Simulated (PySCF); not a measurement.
Does the answer move with the share of exact exchange?

Compound: CH₆Cl₂GeSi.
InChI=1S/CH6Cl2GeSi/c2-1(3)5-4/h1H,5H2,4H3

Torsions of this conformer, `[Cl:1][CH:2]([Cl:3])[SiH2:4][GeH3:5]`: Cl1–C2–Si4–Ge5 61°.

PySCF, def2-SVPD basis, density fitting, gas phase, PBE0-D3(BJ)/def2-SVP geometry; singlet excitations by full TDDFT with frozen cores, triplets by Tamm–Dancoff TDDFT and ionisation energies by ΔSCF, from the lowest of the holes tried. One functional is left out:

| functional | exact exchange (%) | HOMO energy (eV) | LUMO energy (eV) | lowest singlet excitation (eV) | lowest triplet excitation (eV) | dipole moment (D) | mean polarisability (au) | vertical ionisation energy (eV) |
| --- | --- | --- | --- | --- | --- | --- | --- | --- |
| LDA | 0 | -7.09 | -1.82 | 5.49 | 5.11 | 1.371 | 107.9 | 9.98 |
| PBE | 0 | -7.00 | -1.67 | 5.53 | 5.10 | 1.353 | 105.9 | 9.87 |
| B3LYP | 20 | -8.07 | -0.95 | 6.03 | 5.51 | 1.458 | 102.6 | 10.02 |
| BHandHLYP | 50 | -9.44 | 0.18 | 6.63 | 5.98 | 1.572 | 98.8 | 10.37 |

Task: Predict the row of PBE0 (25 % exact exchange) by straight lines through the other rows, and check it.

Result: 
```json
{"property": "HOMO energy (eV)", "line": "-8.26", "computed": "-8.30", "computed − line": "-0.04", "B3LYP (20 %), for comparison": "-8.07"}
{"property": "LUMO energy (eV)", "line": "-0.78", "computed": "-0.72", "computed − line": "+0.06", "B3LYP (20 %), for comparison": "-0.95"}
{"property": "lowest singlet excitation (eV)", "line": "6.09", "computed": "6.16", "computed − line": "+0.07", "B3LYP (20 %), for comparison": "6.03"}
{"property": "lowest triplet excitation (eV)", "line": "5.56", "computed": "5.57", "computed − line": "+0.01", "B3LYP (20 %), for comparison": "5.51"}
{"property": "dipole moment (D)", "line": "1.470", "computed": "1.462", "computed − line": "-0.008", "B3LYP (20 %), for comparison": "1.458"}
{"property": "mean polarisability (au)", "line": "102.6", "computed": "101.7", "computed − line": "-0.9", "B3LYP (20 %), for comparison": "102.6"}
{"property": "vertical ionisation energy (eV)", "line": "10.13", "computed": "10.08", "computed − line": "-0.05", "B3LYP (20 %), for comparison": "10.02"}
```

Wall times with 11 atoms in the input: TDDFT LDA/def2-SVPD, 88 s; TDDFT PBE/def2-SVPD, 2.2 min; TDDFT BHandHLYP/def2-SVPD, 2.5 min; TDDFT PBE0/def2-SVPD, 2.5 min; TDDFT B3LYP/def2-SVPD, 3.2 min. They ran on one thread of Arm Neoverse V2. The times give a sense of scale, and aren't a controlled comparison. The hosts were shared with other jobs, which can slow a run.
